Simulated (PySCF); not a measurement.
Intended: BaF (SMILES [F][Ba+]), charge +1, singlet, at a GFN2-xTB geometry (such geometries of metal compounds can be far from the true shape) (core potentials on Ba), PySCF with CAMB3LYP/def2-SVPD, TDA.

The PySCF input:
```python
from pyscf import gto, scf, dft, tdscf

mol = gto.M(
    atom='''
Ba   -0.000000   -0.000000   -0.325436
F     0.000000    0.000000    2.024934
''',
    basis='def2-svpd',
    ecp={'Ba': 'def2-svpd'},
    charge=1,
    spin=0,
    verbose=4,
)

mf = dft.RKS(mol)
mf.xc = 'camb3lyp'
mf.max_cycle = 2
mf.kernel()
td = mf.TDA()
td.nstates = 5
td.kernel()
td.analyze(verbose=3)
```

The log (banner, timings and long lists left out):

```
SCF conv_tol_grad = None
SCF max_cycles = 2
direct_scf = True
direct_scf_tol = 1e-13
XC library pyscf.dft.libxc version 7.1.2
    S. Lehtola, C. Steigemann, M. J. T. Oliveira, and M. A. L. Marques,  SoftwareX 7, 1–5 (2018)
XC functionals = camb3lyp
    T. Yanai, D. P. Tew, and N. C. Handy,  Chem. Phys. Lett. 393, 51 (2004)
radial grids:
    Treutler-Ahlrichs [JCP 102, 346 (1995); DOI:10.1063/1.469408] (M4) radial grids

becke partition: Becke, JCP 88, 2547 (1988); DOI:10.1063/1.454033
pruning grids: <function nwchem_prune>
grids dens level: 3
symmetrized grids: False
atomic radii adjust function: <function treutler_atomic_radii_adjust>
small_rho_cutoff = 0
Set gradient conv threshold to 3.16228e-05
Initial guess from minao.
tot grids = 38192
init E= -114.993341805441
  HOMO = -0.693509462162824  LUMO = -0.27284899328383  gap/eV = 11.44675
cycle= 1 E= -124.932079645961  delta_E= -9.94  |g|= 0.732  |ddm|= 2.09
  HOMO = -0.298157814120769  LUMO = -0.221951397277699  gap/eV = 2.07368
cycle= 2 E= -124.371247154387  delta_E= 0.561  |g|= 1.93  |ddm|= 1.75
SCF not converged.
SCF energy = -124.371247154387

******** <class 'pyscf.tdscf.rks.TDA'> for <class 'pyscf.dft.rks.RKS'> ********
nstates = 5 singlet
deg_eia_thresh = 1.000e-03
wfnsym = None
conv_tol = 1e-05
eigh lindep = 1e-12
eigh level_shift = 0
eigh max_cycle = 100

WARN: Ground state SCF is not converged

Traceback (most recent call last):
  File "input.py", line 21, in <module>
  File "site-packages/pyscf/tdscf/rhf.py", line 1038, in kernel
  File "site-packages/pyscf/tdscf/_lr_eig.py", line 150, in eigh
RuntimeError: Not enough eigenvalues
```

Task: Why isn't this the intended calculation, and what should change?

Result: The response ran on an unconverged SCF. The run stops with an error: `RuntimeError: Not enough eigenvalues`. Mend: converge the SCF first.
```diff
 mf.xc = 'camb3lyp'
-mf.max_cycle = 2
 mf.kernel()
```
The mended run converges to -125.04632 Eh.
